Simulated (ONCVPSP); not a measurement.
Cutoff test, aluminium, ONCV

- Element: Al
- Generator: ONCVPSP 4.0.1
- Type: optimised norm-conserving Vanderbilt (ONCV)
- Functional: PBEsol
- Relativity: scalar-relativistic
- Frozen core: [Ne]
- Valence charge: 3
- Reference configuration: 3s1 3p2
- Partial waves: 3s: rc 1.75 bohr, ncon 4, nbas 7, qcut 3.4 1/bohr, 2 projectors, debl 2.5 Ha; 3p: rc 1.80 bohr, ncon 4, nbas 7, qcut 4.9 1/bohr, 2 projectors, debl 3.8 Ha; d scattering state at 0.05 Ha: rc 1.70 bohr, ncon 3, nbas 6, qcut 6.2 1/bohr, 2 projectors, debl 3 Ha
- Local potential: polynomial inside 1.30 bohr (lpopt 2, dvloc0 6 Ha)
- Core correction: Teter function, fcfact 5, rcfact 1

Task: For each optimised wave give the share of its norm inside rc, the residual kinetic energy above qcut (Ha) and the cutoffs (Ha) for errors of 10, 1, 0.1 and 0.01 mHa per electron.

Result:

```tsv
wave	norm inside rc	residual KE	10 mHa	1 mHa	0.1 mHa	0.01 mHa
3s	0.223	8.3e-04	3.5	5.6	12.6	26.0
s projector 2	0.121	2.6e-02	7.3	43.7	56.8	74.5
3p	0.117	1.3e-04	1.3	2.4	14.3	42.9
p projector 2	0.141	2.2e-02	26.8	59.0	69.3	104.2
d projector 1	0.010	1.4e-06	1.5	5.6	11.3	15.9
d projector 2	0.161	2.3e-03	16.0	21.6	56.1	79.6
```

The occupied waves need 5.6 Ha and 14 Ha for 1 and 0.1 mHa. Rows with under 1 % of the norm inside rc give no meaningful cutoff. The cutoffs count occupied waves only; projector 2 of the p channel, the hardest unoccupied one, needs 59 Ha at the loose tolerance. Note: no bound ghost flagged; GHOST(+) flagged for p at 87.4 eV.

The ONCVPSP run behind this took 3.1 s of wall time on one thread (processor not recorded).
